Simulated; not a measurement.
All-electron atom: No37.25+ in [Kr] 4d10 4f13.75 5s2 5p3 (fractional occupations, a model configuration). Calculated with a radial shooting solver on a logarithmic mesh with Libxc functionals: scalar-relativistic Kohn-Sham, r2SCAN, spin-unpolarised, spherical densities, finite nucleus; meta-GGA in the generalised Kohn-Sham scheme; Fermi nuclear charge, rms radius 5.9 fm (estimated from 0.836 A^(1/3) + 0.57 fm).

Unscreened Slater integrals over Kohn-Sham orbitals (cm^-1).

integral,value
"F0(5p,5p)",354720
"F2(5p,5p)",190220
"F0(5p,5s)",369420
"G1(5p,5s)",241840
"F0(5p,4f)",432220
"F2(5p,4f)",144750
"G2(5p,4f)",42622
"G4(5p,4f)",40730
"F0(5p,4d)",428530
"F2(5p,4d)",150070
"G1(5p,4d)",42307
"G3(5p,4d)",43497
"F0(5s,5s)",387390
"F0(5s,4f)",463210
"G3(5s,4f)",53587
"F0(5s,4d)",458850
"G2(5s,4d)",57617
"F0(4f,4f)",699220
"F2(4f,4f)",368560
"F4(4f,4f)",240020
"F6(4f,4f)",175450
"F0(4f,4d)",672460
"F2(4f,4d)",335230
"F4(4f,4d)",217630
"G1(4f,4d)",353430
"G3(4f,4d)",240370
"G5(4f,4d)",175540
"F0(4d,4d)",658840
"F2(4d,4d)",335950
"F4(4d,4d)",227760

Derived for the open shells (J is the average intra-shell exchange parameter used in DFT+U). 4f: F4/F2 = 0.651, F6/F2 = 0.476, J = (286 F2 + 195 F4 + 250 F6)/6435 = 30470 cm^-1. 5p: J = F2/5 = 38040 cm^-1.

Timing: the calculation behind this took 0.13 s (wall time) on one thread (processor not recorded).
